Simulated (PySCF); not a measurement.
A PySCF script (with the pyscf-properties extension) for the NMR shieldings of `InChI=1S/C2H4O.Al.2H/c1-2-3;;;/h2-3H,1H2;;;/q;+1;;/p-1`, on a GFN2-xTB geometry:

```python
import basis_set_exchange as bse
import numpy as np
from pyscf import gto, dft
from pyscf.prop import nmr

atoms = """
C    -1.794084    0.076824    0.251505
C    -0.829419   -0.496809   -0.443684
O     0.478624   -0.175298   -0.321783
Al    2.049006    0.280842   -0.106521
H    -2.818785   -0.214342    0.117405
H    -1.578366    0.849454    0.969198
H    -1.023463   -1.277375   -1.170891
H     3.127706   -0.417485   -0.939744
H     2.402343    1.380183    0.901053
"""
names = dict.fromkeys(["C", "O", "Al", "H"], "pcSseg-1")
basis = {el: gto.basis.parse(bse.get_basis(n, elements=[el], fmt="nwchem")) for el, n in names.items()}
mol = gto.M(atom=atoms, basis=basis, charge=0, verbose=0)
mf = dft.RKS(mol, xc="PBE0")
mf.grids.level = 2
mf.grids.alignment = dft.numint.BLKSIZE   # the property module wants whole blocks of grid points
mf.conv_tol = 1e-9
mf.kernel()

calc = nmr.RKS(mf)   # GIAO
C = mf.mo_coeff
Co = C[:, mf.mo_occ > 0]
resp = mf.gen_response(singlet=True, hermi=2)
def vind(x):   # induced exchange potential for any number of trial vectors
    d = np.einsum("pi,xij,qj->xpq", C, 2 * x.reshape(-1, C.shape[1], Co.shape[1]), Co, optimize=True)
    return np.einsum("xpq,pi,qj->xij", resp(d - d.transpose(0, 2, 1)), C, Co, optimize=True).ravel()
mo1, _ = nmr.rhf.solve_mo1(calc, with_cphf=vind)
sigma = calc.kernel(mo1)
for i, s in enumerate(sigma):   # ppm
    w = np.linalg.eigvalsh((s + s.T) / 2)
    print("%2d %-2s iso %8.1f  s11 %8.1f  s22 %8.1f  s33 %8.1f" % (i, mol.atom_pure_symbol(i), w.mean(), *w))
```

Question: What does it print?

Answer: 
```
 0 C  iso     85.0  s11    -22.7  s22    118.9  s33    158.8
 1 C  iso     31.3  s11    -80.1  s22     68.1  s33    105.8
 2 O  iso    178.4  s11     62.2  s22    151.0  s33    322.0
 3 Al iso    397.6  s11    306.8  s22    386.4  s33    499.5
 4 H  iso     27.1  s11     25.0  s22     26.5  s33     29.8
 5 H  iso     26.7  s11     23.9  s22     25.7  s33     30.5
 6 H  iso     24.7  s11     21.8  s22     25.0  s33     27.2
 7 H  iso     27.3  s11     23.8  s22     25.3  s33     32.9
 8 H  iso     27.2  s11     23.6  s22     25.3  s33     32.5
```

These numbers come from an equivalent density-fitted implementation of the same equations, which agrees with the script to about 0.01 ppm for H and up to a few tenths of a ppm for heavy atoms, so last digits may differ.

Size and cost of the density-fitted run: 100 basis functions, 11 s wall time on 1 thread of an Arm Neoverse N1, shared host; peak memory 0.43 GiB.
